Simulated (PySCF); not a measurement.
Isomers of C5H4O3, one conformer each; single-point electronic energies without zero-point terms and without any empirical dispersion term.

Computed with PySCF at PBE0/pcSseg-1, non-relativistic, each on one gas-phase PBE0-D3(BJ)/def2-SVP geometry that isn't relaxed in the solvent. The solvent is an IEF-PCM continuum (van der Waals radii × 1.2). Only the electrostatic response of the medium enters.

```
           isomer  relative energy, gas (kcal/mol)  dipole (D)
`O=C(O)C1=COC=C1`                              0.0        1.95
`c1(C(=O)O)ccco1`                              0.7        2.06
```

Question: How do the relative energies look in chloroform (ε = 4.711)?

Answer: 
```
           isomer  relative energy, solvent (kcal/mol)  E(solvent) − E(gas) (kcal/mol)  dipole in solvent (D)
`O=C(O)C1=COC=C1`                                  0.0                            -5.6                   2.32
`c1(C(=O)O)ccco1`                                  0.4                            -5.9                   2.53
```

The order is unchanged. Conformers: `[O:1]=[C:2]([OH:3])[c:4]1[cH:5][cH:6][o:7][cH:8]1` with O1–C2–O3–H 0°, O1–C2–C4–C5 -179°; `[O:1]=[C:2]([OH:3])[c:4]1[cH:5][cH:6][cH:7][o:8]1` with O1–C2–O3–H 0°, O1–C2–C4–C5 1°. `c1(C(=O)O)ccco1` gains most from the continuum, and it has the largest gas-phase dipole. The gains span 0.3 kcal/mol, the gas-phase energies 0.7 kcal/mol.

Cost: 4 timed runs behind this (PBE0/pcSseg-1 NMR shielding; inputs of 12 atoms) took 12 to 77 s of wall time each, on one thread (processor not recorded).
